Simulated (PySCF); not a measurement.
Species: Au(NCMe)(CN), C3H3AuN2 (singlet state).
SMILES: `CC#[N]->[Au][C]#N`

The closed-shell ground state was solved at several levels (PySCF, density fitting, gas phase). Geometry: PBE0-D3(BJ)/def2-SVP; no solvent, vibrations or thermal averaging. Atoms past krypton carry effective core potentials; spin–orbit coupling is left out.

| level | basis functions | HOMO (eV) | LUMO (eV) | gap (eV) | dipole (D) |
| --- | --- | --- | --- | --- | --- |
| KT2/pcSseg-1 (def2-TZVP on Au) | 140 | -6.68 | -2.26 | 4.42 | 12.85 |
| CAM-B3LYP/def2-SVPD | 159 | -9.17 | -0.29 | 8.88 | 13.71 |

(1) Estimate the row for PBE0/pcSseg-1 (def2-TZVP on Au), a basis of 140 functions; the other rows only guide the guess.

(2) Over all these levels, which gives the widest orbital gap and which the narrowest?

(3) How far do the dipole and the HOMO energy spread over the levels?

## Answers

(1) HOMO -7.79 eV, LUMO -1.31 eV, gap 6.48 eV, dipole 13.43 D.

(2) CAM-B3LYP/def2-SVPD (range-separated hybrid) has the widest, 8.88 eV, and KT2/pcSseg-1 (def2-TZVP on Au) (GGA) the narrowest, 4.42 eV. Functional and basis both differ between the two, so the spread mixes both effects.

(3) The dipole runs from 12.85 to 13.71 D (mean 13.33 D) and the HOMO from -9.17 to -6.68 eV.

Wall time of the runs with 9 atoms in the input: PBE0/pcSseg-1 Au:def2-TZVP NMR shielding, 12 s; KT2/pcSseg-1 Au:def2-TZVP NMR shielding, 16 s; TDDFT CAM-B3LYP/def2-SVPD, 2 min. They ran on one thread (processor not recorded). Each time covers all that its run computed.
